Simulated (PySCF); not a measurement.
Isomers of CH8Si3. Gas-phase values, no solvent. One relaxed conformer stands for each flexible species; it need not be the lowest. Strings in code marks are SMILES.

The T1 excitation (TDA) from two functionals at the same geometries (PBE0-D3(BJ)/def2-TZVP), both in PySCF: PBE-D3(BJ)/def2-TZVP and PBE0-D3(BJ)/def2-TZVP. Excitations are Tamm–Dancoff values on a coarser integration grid. The basis has no diffuse functions, so Rydberg states are missing or too high.

```
species                                           PBE0-D3(BJ)/def2-TZVP (eV)
------------------------------------------------  --------------------------
`[Si@@H]1([SiH2]C1)[SiH3]`                                              4.06
`C([SiH2][SiH3])=[SiH2]` (Si–C–Si–Si torsion 0°)                        2.64
`C=[Si]([SiH3])[SiH3]`                                                  2.26
`C/[SiH]=[SiH]\[SiH3]`                                                  1.80
```

**Question.** What does PBE-D3(BJ)/def2-TZVP give for each?

**Answer.** 
- `[Si@@H]1([SiH2]C1)[SiH3]`: 3.91
- `C([SiH2][SiH3])=[SiH2]` (Si–C–Si–Si torsion 0°): 2.69
- `C=[Si]([SiH3])[SiH3]`: 2.40
- `C/[SiH]=[SiH]\[SiH3]`: 1.88
Over these rows, drawn at random from the members with no instability flagged (it was tested for open shells, ions and some series alone), PBE minus PBE0-D3(BJ): mean +0.03 eV, from -0.15 eV to +0.14 eV.
